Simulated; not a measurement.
The numbers below are computed, except where a source is named.
Species: the cerium ion Ce+. Configuration: [Xe] 4f1 5d2.

Level of theory: scalar-relativistic Kohn-Sham, PBE, spin-polarised, spherical densities, finite nucleus; open shells are filled with parallel spins first (spin-orbit coupling, left out, can overturn this in heavy ions); Fermi nuclear charge, rms radius 4.8771 fm (a radial shooting solver on a logarithmic mesh with Libxc functionals).

Energy parts (hartree):
total: -8859.8409
kinetic: 9389.6978
electron-nucleus: -21452.6146
Hartree: 3412.2713
exchange-correlation: -209.1953

Orbitals (lengths in bohr, moments of r in powers of bohr; <r^-3> diverges for s and p1/2):
orbital  occ.  eigenvalue (hartree)  <r^-3>   <1/r>
1s down     1             -1479.904       -   63.34
1s up       1             -1479.904       -   63.34
2s up       1             -237.0724       -   14.60
2s down     1             -237.0704       -   14.60
2p up       3             -212.3478    7972   13.83
2p down     3             -212.3463    7972   13.83
3s up       1             -51.16110       -   5.300
3s down     1             -51.15126       -   5.300
3p up       3             -43.29651    1595   5.018
3p down     3             -43.28660    1596   5.019
3d up       5             -32.12102   218.6   4.760
3d down     5             -32.11249   218.7   4.760
4s up       1             -10.47389       -   2.211
4s down     1             -10.44441       -   2.211
4p up       3              -7.90632   343.7   2.039
4p down     3              -7.87678   343.7   2.040
4d up       5              -4.20989   38.71   1.778
4d down     5              -4.17993   38.71   1.779
5s up       1              -1.64698       -  0.8672
5s down     1              -1.60730       -  0.8709
5p up       3              -1.01624   48.70  0.7360
5p down     3              -0.97153   49.48  0.7406
4f up       1              -0.35063   4.189   1.200
4f down     0              -0.31605   4.239   1.208
6s up       0              -0.29230       -  0.3115
5d up       2              -0.28292   2.486  0.4620
5d down     0              -0.23296   2.486  0.4604
6p up       0              -0.18516   4.902  0.2419

The highest occupied level is 5d up at -7.699 eV. The configuration is held as typed, so some empty levels lie below it. The electron density at the nucleus is 3.977e+05 e/bohr^3 (large components only). For comparison, the ionisation energy in NIST's Atomic Spectra Database is 10.96 eV (semi-empirical). In exact Kohn-Sham theory the highest level is minus the ionisation energy, but local and semilocal functionals leave it too shallow, through self-interaction and a potential that decays too fast; potentials with the right tail come closer. The density falls to 0.001 e/bohr^3 at r = 4.35 bohr. The spin density at the nucleus is -3.175 e/bohr^3 (1s 0.004, 2s -0.236, 3s -1.273, 4s 0.038, 5s -1.709).

The run behind this took 0.35 s of wall time on one thread (processor not recorded).
